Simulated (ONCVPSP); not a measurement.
# How hard is this niobium (Nb) ONCV potential?

ONCVPSP 4.0.1 input, shortened (lines: element, Z, core and valence counts, functional; n l f; lmax; l rc ep ncon nbas qcut; lloc lpopt rc5 dvloc0; l nproj debl; icmod fcfact rcfact), PBEsol, fully relativistic:

```
  Nb 41.00    6    3  -116133      upf
    1    0    2.00
    2    0    2.00
    2    1    6.00
    3    0    2.00
    3    1    6.00
    3    2   10.00
    4    0    2.00
    4    1    6.00
    4    2    5.00
    2
    0    1.60    0.00    4    8    8.30
    1    1.70    0.00    3    8    8.70
    2    2.65    0.00    4    8    6.20
    4    5    1.15   -1.00
    0    3    1.90
    1    2    0.80
    2    2    1.30
    1    0.55    0.00
```

Open shells are filled in proportion to 2j + 1.

In the s channel the program set the typed energies aside and used -2.077, 0.250, 2.150 Ha. In the p channel the program set the typed energies aside and used -1.180, 0.250 Ha (j = l + 1/2; the other j can differ).

For each optimised wave give the share of its norm inside rc, the residual kinetic energy above qcut (Ha) and the cutoffs (Ha) for errors of 10, 1, 0.1 and 0.01 mHa per electron.

```tsv
wave	norm inside rc	residual KE	10 mHa	1 mHa	0.1 mHa	0.01 mHa
4s	0.863	4.3e-07	18.0	23.1	27.2	30.3
s projector 2	0.097	6.3e-07	16.5	22.4	27.1	30.6
s projector 3	0.093	2.1e-06	18.4	24.4	28.7	32.3
4p j=3/2	0.807	6.8e-08	8.7	21.0	26.5	30.7
p projector 2 j=3/2	0.079	3.8e-08	7.0	17.7	24.9	29.8
4p j=1/2	0.827	6.7e-08	8.8	20.4	26.2	30.5
p projector 2 j=1/2	0.077	4.0e-08	7.3	16.5	24.7	29.7
4d j=5/2	0.669	1.2e-07	9.2	12.1	14.3	16.1
d projector 2 j=5/2	0.194	1.2e-06	10.4	13.3	15.7	17.6
4d j=3/2	0.682	1.1e-07	9.3	12.2	14.4	16.2
d projector 2 j=3/2	0.196	1.3e-06	10.4	13.4	15.8	17.7
```

The occupied waves need 23 Ha and 27 Ha for 1 and 0.1 mHa. 2 of 4 tests not solved or not reliable.

The ONCVPSP run behind this took 7.9 s of wall time on one thread (processor not recorded).
